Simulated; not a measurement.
Values are calculated unless marked as measured or tabulated.
All-electron atom: Sg5+ in [Rn] 5f14 6d1. Level of theory: scalar-relativistic Kohn-Sham, r2SCAN, spin-polarised, spherical densities, finite nucleus; open shells are filled with parallel spins first (spin-orbit coupling, left out, can overturn this in heavy ions); meta-GGA in the generalised Kohn-Sham scheme; Fermi nuclear charge, rms radius 5.97 fm (estimated from 0.836 A^(1/3) + 0.57 fm) (a radial shooting solver on a logarithmic mesh with Libxc functionals).

Normalised radial functions P(r) = r R(r), r in bohr:

```
   r/bohr * 5f up (the largest magnitude, 1.14, reaches the edge; | marks zero)
 0.001556                             *
 0.002109                             *
 0.002836                             *
 0.003813                             *
 0.005168                             *
 0.006948                             *
 0.009341                             *
  0.01266                             *
  0.01702                             *
  0.02288                             *
  0.03101                             *
   0.0417                             |*
  0.05606                             | *
  0.07598                             |    *
   0.1021                             |        *
   0.1373                             |            *
   0.1861                             |               *
   0.2502                             |          *
   0.3364                            *|
    0.456            *                |
    0.613  *                          |
   0.8242  *                          |
    1.117          *                  |
    1.502                   *         |
    2.019                         *   |
    2.736                            *|
    3.679                             *
    4.946                             *
```

5f up: eigenvalue -85.040 eV, 1 radial node at r = 0.332 bohr, <r> = 0.854 bohr, 90 % of the charge inside 1.32 bohr.

Timing: the calculation behind this took 0.29 s on one thread (processor not recorded).
